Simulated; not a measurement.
Reactions of H9NSi3, SMILES `N[SiH2][SiH2][SiH3]`.

Program: an electronic-structure code. Geometries: PBE0-D4/def2-TZVP. ΔE: electronic, gas phase. CCSD(T)/CBS is the MP2 limit (def2-TZVPP, def2-QZVPP) plus CCSD(T) − MP2 in def2-TZVPP, frozen cores. This one scheme is used for every species. Functionals use def2-TZVPP. B3LYP here is the variant with VWN-RPA as its local correlation; programs differ in this. For Br, Ga outer-core shells are correlated without core-valence functions, which leaves a few kJ/mol of doubt a bond. Scalar relativity is left out up to krypton. Each species was taken in one conformer, which may not be the lowest.

| reaction | B3LYP-D4 (kcal/mol) |
| --- | --- |
| `N[SiH2][SiH2][SiH3]` + `[F][GaH][SiH3]` → `N[SiH2][Ga]([F])[SiH3]` + `[SiH3][SiH3]` | -2.9 |
| `N[SiH2][SiH2][SiH3]` + HCl → `N[SiH2][SiH2]Cl` + SiH₄ | -20.9 |
| `N[SiH2][SiH2][SiH3]` + `C[CH2][AlH][OH]` → `C[CH2][AlH][O][SiH3]` + `N[SiH2][SiH3]` | -24.7 |
| `N[SiH2][SiH2][SiH3]` + `C[SiH2]O` → `C[SiH](O)[SiH3]` + `N[SiH2][SiH3]` | 2.9 |
| `N[SiH2][SiH2][SiH3]` + `OB(O)Br` → `OB(Br)O[SiH3]` + `N[SiH2][SiH3]` | -19.8 |
| `N[SiH2][SiH2][SiH3]` + SiH₄ → `[SiH3][SiH2][SiH2][SiH3]` + NH₃ | 6.9 |
| `N[SiH2][SiH2][SiH3]` + `N[SiH](F)F` → `N[SiH2][Si](N)(F)F` + `[SiH3][SiH3]` | 2.8 |
| `N[SiH2][SiH2][SiH3]` + `OBCl` → `[SiH3][SiH2]OBCl` + `N[SiH3]` | -17.2 |
| `N[SiH2][SiH2][SiH3]` + `OCF` → `FCO[SiH2][SiH3]` + `N[SiH3]` | -17.0 |
| `N[SiH2][SiH2][SiH3]` + CH₃NH₂ → `CN[SiH2][SiH2]N` + SiH₄ | -8.3 |

Q: Give the CCSD(T)/CBS values in the same order. (An estimate is asked.)

A: the program gave: -2.2, -20.5, -24.3, 3.5, -19.8, 6.5, 4.3, -17.1, -16.7, -7.5 kcal/mol.

Largest T1 diagnostic: 0.014, for `[F][GaH][SiH3]`.

Wall-clock times of runs on species here (2 to 15 atoms): PBE0-D4/def2-TZVPP single point (25 runs), 0.2 to 12 s each on 2 to 4 threads, plus one NVIDIA H100 GPU for 3 of the runs; PBE0-D4/def2-TZVP vibrational analysis (18 runs), 1.5 s to 3.4 min each on 2 to 4 threads, plus one NVIDIA H100 GPU for one of the runs. They ran on various AMD EPYC, Arm Neoverse and Intel Xeon processors (where recorded). Some hosts and some GPUs were shared, and the program was a development build.
